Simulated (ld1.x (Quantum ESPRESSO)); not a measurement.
Np (Z = 93): TM pseudisation with PBEsol, fully relativistic reference atom.

Np (Z = 93), norm-conserving Troullier–Martins (Kleinman–Bylander form), made with ld1.x (Quantum ESPRESSO) 7.5 (PBEsol, fully relativistic). Core [Xe] 4f14 5d10, reference 5f4 6s2 6p6 6d1 7s1.75 7p0 (charge +0.25). Waves: 6p (bound): rc 1.28 bohr; 6d (bound): rc 3.24 bohr; 5f (bound): rc 1.32 bohr; 6s (bound): rc 1.54 bohr. Local part: the s channel. Core correction: none.

Open shells are filled in proportion to 2j + 1 (rel_dist='average').

Occupied shells without a wave of their own: 7s. They enter only through the test configuration that unscreens the potential.

All-electron outer shells of the reference configuration (PBEsol, scalar-relativistic, ld1.x):

```json
{"shell": "5p", "level (eV)": "-218.71", "outermost node (bohr)": "0.40", "outermost maximum (bohr)": "0.69"}
{"shell": "5d", "level (eV)": "-106.05", "outermost node (bohr)": "0.42", "outermost maximum (bohr)": "0.78"}
{"shell": "6s", "level (eV)": "-51.46", "outermost node (bohr)": "0.76", "outermost maximum (bohr)": "1.32"}
{"shell": "6p", "level (eV)": "-25.46", "outermost node (bohr)": "0.87", "outermost maximum (bohr)": "1.58"}
{"shell": "5f", "level (eV)": "-5.73", "outermost node (bohr)": "0.43", "outermost maximum (bohr)": "1.02"}
{"shell": "7s", "level (eV)": "-5.56", "outermost node (bohr)": "1.71", "outermost maximum (bohr)": "3.38"}
{"shell": "6d", "level (eV)": "-3.61", "outermost node (bohr)": "1.05", "outermost maximum (bohr)": "2.35"}
{"shell": "7p", "level (eV)": "-2.10", "outermost node (bohr)": "2.16", "outermost maximum (bohr)": "4.68"}
```

Results:

| Item | Value |
| --- | --- |
| Configuration tests | 1 of 7 tests not solved or not reliable; not counted: 5f4 6s2 6p6 6d0 7s2 7p1 (pseudo-atom not self-consistent, printed error -1598 eV) |

An occupied level of the Bessel-basis test differs from the generator's by 0.43 Ry, so cutoffs and ghosts were not judged.

Generation and tests took about 9.5 s on one core of a shared server CPU.
